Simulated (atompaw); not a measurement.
dysprosium (Dy): PAW (atompaw) pseudisation with PBE, scalar-relativistic reference atom.

atompaw 4.2.0.5 was run on this input:

```
Dy 66
GGA-PBE scalarrelativistic loggrid 2001 logderivrange -6 5 276
6 6 5 4 0 0
6 1 0
5 2 0
4 3 10
0 0 0
c
c
c
c
v
v
c
c
c
v
v
c
c
v
v
3
3.00 2.30 2.15 1.70
n
n
y
1.25
n
y
1.4
n
custom rrkj vanderbiltortho sinc
bessel
1.65
2.60
2.20
3.00
3.00
3.00
1.00
1.00
PWSCFOUT
UPFDX 0.0125d0 UPFXMIN -7.d0 UPFZMESH 66.d0
END
```

Command:

```bash
atompaw < Dy.input > Dy.log
```

Resulting log (summary file):

```
Completed calculations for Dy (AE)

 Exchange-correlation type: GGA, Perdew-Burke-Ernzerhof

 Radial integration grid is logarithmic
 r0 =   1.0276580E-04 h =   6.7825429E-03   n =      2001 rmax =   8.0000000E+01

 Scalar relativistic calculation

 AEatom converged in  86 iterations
   nz     =  66.00
   delta  =       9.365234766068E-15

 All Electron Orbital energies:
  n  l      occupancy      energy
  1  0      2.0000000E+00 -3.9441478E+03
  2  0      2.0000000E+00 -6.5678757E+02
  3  0      2.0000000E+00 -1.4619446E+02
  4  0      2.0000000E+00 -2.8915532E+01
  5  0      2.0000000E+00 -3.5955995E+00
  6  0      2.0000000E+00 -2.7539722E-01
  2  1      6.0000000E+00 -5.8270967E+02
  3  1      6.0000000E+00 -1.2345786E+02
  4  1      6.0000000E+00 -2.1432315E+01
  5  1      6.0000000E+00 -1.8632635E+00
  6  1      0.0000000E+00 -8.5238160E-02
  3  2      1.0000000E+01 -9.4241805E+01
  4  2      1.0000000E+01 -1.1246450E+01
  5  2      0.0000000E+00 -8.6125682E-02
  4  3      1.0000000E+01 -2.2863696E-01

 Total energy
   Total                    :   -24314.51024561365193

 ---
 Completed calculations for Dy (SC)

 Exchange-correlation type: GGA, Perdew-Burke-Ernzerhof

 Radial integration grid is logarithmic
 r0 =   1.0276580E-04 h =   6.7825429E-03   n =      2001 rmax =   8.0000000E+01

 Scalar relativistic calculation

 SCatom converged in   4 iterations
   nz     =  66.00
   delta  =       7.286678455719E-15

 Valence Electron Orbital energies:
  n  l      occupancy      energy
   5  0      2.0000000E+00 -3.5955995E+00
   6  0      2.0000000E+00 -2.7539722E-01
   5  1      6.0000000E+00 -1.8632635E+00
   6  1      0.0000000E+00 -8.5238160E-02
   5  2      0.0000000E+00 -8.6125682E-02
   4  3      1.0000000E+01 -2.2863696E-01

 Total energy
   Total                    :   -24314.51024560755832
   Valence                  :     -777.11501764750130

 PAW parameters:
       lmax =            3
         rc =    3.0018924647753131
        irc =         1517
   rc_shape =    2.3041535169027183
    rc_vloc =    2.1530486446116317
    rc_core =    1.7096111944971264
   Vloc: truncated form - Vps(r)=A.sin(qr)/r for r<rc
   Projector type: RRKJ pseudization + Vanderbilt ortho.
   Sinc^2 compensation charge shape zeroed at   2.3042E+00

 Number of basis functions     8
 No.   n  nodes  l      Energy         Cp coeff         Occ
  1    5    4    0   -0.3595600E+01  0.1124103E+00  0.2000000E+01
  2    6    5    0   -0.2753972E+00 -0.3330193E+01  0.2000000E+01
  3    5    3    1   -0.1863264E+01 -0.1135094E+01  0.6000000E+01
  4    6    4    1   -0.8523816E-01 -0.4504053E+01  0.0000000E+00
  5    5    2    2   -0.8612568E-01 -0.9544729E+01  0.0000000E+00
  6  999    3    2    0.1250000E+01 -0.2443329E+00  0.0000000E+00
  7    4    0    3   -0.2286370E+00 -0.9355728E+00  0.1000000E+02
  8  999    1    3    0.1400000E+01 -0.6636432E+01  0.0000000E+00

 Eigenvalues of overlap operator (in the basis of projectors):
    1        2.67613784E-02
    2        3.74129386E-02
    3        8.44042600E-02
    4        2.13731644E+00
    5        1.28782578E+01
    6        1.59553905E+01
    7        3.32946473E+01
    8        9.31015185E+01

 Orbital leakage outside PAW augmentation regions
   orb  is_core?  %out_of_sphere
   1 0    T           0.00
   2 0    T           0.00
   3 0    T           0.00
   4 0    T           0.00
   5 0    F           0.25
   6 0    F          77.19
   2 1    T           0.00
   3 1    T           0.00
   4 1    T           0.00
   5 1    F           1.84
   6 1    F          94.42
   3 2    T           0.00
   4 2    T           0.00
   5 2    F          51.83
   4 3    F           0.95

 Summary of PAW energies
   Total valence energy     :   -777.11647478117879
   Smooth energy            :    153.70139888874874
   One center               :   -930.81787366992751
   Smooth kinetic           :    163.85181911572283
   Vloc energy              :     13.39182270583644
   Smooth exch-corr         :    -26.89155938920300
   One-center xc            :   -499.09457576530309
```

The run took about 39 s on one core of a shared server CPU.
